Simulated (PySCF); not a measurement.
Gas-phase reaction: 4 C2F5 + 2 C4H8 (1-butene) → 5 CH2FCF3 + 3 C2H2 (acetylene)

Computed with PySCF and rigid-rotor harmonic-oscillator thermochemistry at 1 bar. S°(298 K) at PBE0/def2-TZVP differs from the NASA 1993 table for C4H8 (1-butene) (-15 J/mol/K); whether the harmonic model or the table's entry is off was not settled. † marks an energy on the PBE0/def2-TZVP geometry and frequencies; other levels use their own. CCSD(T) freezes the core. 6-31G* has spherical d functions here. Open shells (unrestricted): C2F5 (multiplicity 2); the rest are closed-shell singlets. B3LYP is the form with VWN-RPA correlation. C2F5: computed as isolated molecules; such fragments, hydroxides, amides, oligomers or adducts are transient or little studied in the gas. CCSD(T) isn't extrapolated to the basis-set limit. The harmonic model lacks anharmonicity and excited electronic states, which grow with temperature; levels with a mode under 35 cm⁻¹ are left out. Internal rotation in C2F5, C4H8 (1-butene), CH2FCF3 is treated as a harmonic vibration of one conformer, which makes the entropy rough.

ΔH° and ΔS° at 298 K: B3LYP/6-31G* -109 kJ, 230 J/K; B3LYP/def2-TZVP† -213 kJ, 233 J/K; CCSD(T)/def2-SVP† -195 kJ, 233 J/K; M06-2X/def2-TZVP† -236 kJ, 233 J/K.

**Question.** With the heat capacities included, give log10 K (1 bar) at 500, 1200, 1600, 1800, 2000 K from B3LYP/6-31G*, B3LYP/def2-TZVP†, CCSD(T)/def2-SVP†, M06-2X/def2-TZVP†.

**Answer.** 
| T (K) | B3LYP/6-31G* | B3LYP/def2-TZVP† | CCSD(T)/def2-SVP† | M06-2X/def2-TZVP† |
|---|---|---|---|---|
| 500 | 23.5 | 34.6 | 32.7 | 36.9 |
| 1200 | 16.9 | 21.5 | 20.8 | 22.5 |
| 1600 | 15.6 | 19.1 | 18.5 | 19.9 |
| 1800 | 15.2 | 18.3 | 17.7 | 18.9 |
| 2000 | 14.8 | 17.6 | 17.1 | 18.2 |
